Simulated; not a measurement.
Reactions of C8H16 (`C=C(C)C(CC)CC`).

Program: an electronic-structure code. Geometries: PBE0-D4/def2-TZVP. ΔE: electronic, gas phase. CCSD(T)/CBS is the MP2 limit (def2-TZVPP, def2-QZVPP) plus CCSD(T) − MP2 in def2-TZVPP, frozen cores. This one scheme is used for every species, atoms too. Functionals use def2-TZVPP. Open shells (•) are unrestricted, without spin–orbit coupling. Spin–orbit coupling would lower the free atoms: a little for C. def2 core potentials past Kr. Bonds to Hf, Se are less sure, by a few kJ/mol each and by 10 to 20 or more in all where they break to atoms, as the def2 sets lack core-valence functions. Scalar relativity is left out up to krypton. One conformer a species, not always the lowest.

| reaction | ωB97X-V (eV) | CCSD/CBS(def2) (eV) | ωB97M-V (eV) | MP2/CBS(def2) (eV) |
| --- | --- | --- | --- | --- |
| `C=C(C)C(CC)CC` → `C[C@@H]1CCCC[C@@H]1C` | -0.90 | -0.80 | -0.81 | -0.85 |
| `C=C(C)C(CC)CC` → `C[C@H]1CC[C@H](C)CC1` | -1.01 | -0.92 | -0.91 | -0.96 |
| `C=C(C)C(CC)CC` → `C[C@H]1CC[C@@H](C)CC1` | -0.94 | -0.84 | -0.84 | -0.88 |
| `C=C(C)C(CC)CC` + H₂ → `C=C(C)CCC` + `CC` | -0.58 | -0.61 | -0.56 | -0.45 |
| `C=C(C)C(CC)CC` + `C[N](C)[Hf]([OH])([Cl])[N](C)C` → `CC[O][Hf]([Cl])([N](C)C)[N](C)C` + `C=C(C)CCC` | 0.34 | 0.39 | 0.39 | 0.51 |
| `C=C(C)C(CC)CC` + H₂ → `CCCCC` + `C=CC` | -0.43 | -0.48 | -0.41 | -0.27 |
| `C=C(C)C(CC)CC` → `CC[C@@H]1CCC[C@H]1C` | -0.72 | -0.63 | -0.63 | -0.66 |
| `C=C(C)C(CC)CC` + `C=N` → `C=NC(=C)C` + `CCCCC` | 0.03 | 0.06 | 0.05 | 0.10 |
| `C=C(C)C(CC)CC` → 8 C• + 16 H• | 101.40 | 100.06 | 101.59 | 102.31 |
| `C=C(C)C(CC)CC` + H₂Se → `C=C(C)[SeH]` + `CCCCC` | 0.17 | 0.15 | 0.18 | 0.16 |

Q: Give the CCSD(T)/CBS values in the same order. (Estimate.)

A: the program gave: -0.78, -0.89, -0.82, -0.53, 0.41, -0.39, -0.60, 0.08, 101.30, 0.16 eV.

Largest T1 diagnostic: 0.014, for `C[N](C)[Hf]([OH])([Cl])[N](C)C`.

Wall times of runs on species here (2 to 28 atoms): PBE0-D4/def2-TZVPP single point (16 runs), 0.05 to 20 s each on 2 to 11 threads, plus one NVIDIA H100 GPU for 9 of the runs; CCSD(T)/def2-TZVPP single point (16 runs), 0.1 s to 4.1 min each on 2 to 11 threads, plus one NVIDIA H100 GPU for 9 of the runs. They ran on AMD EPYC 7R13 or Arm Neoverse V2 (where recorded). Some hosts and some GPUs were shared, and the program was a development build.
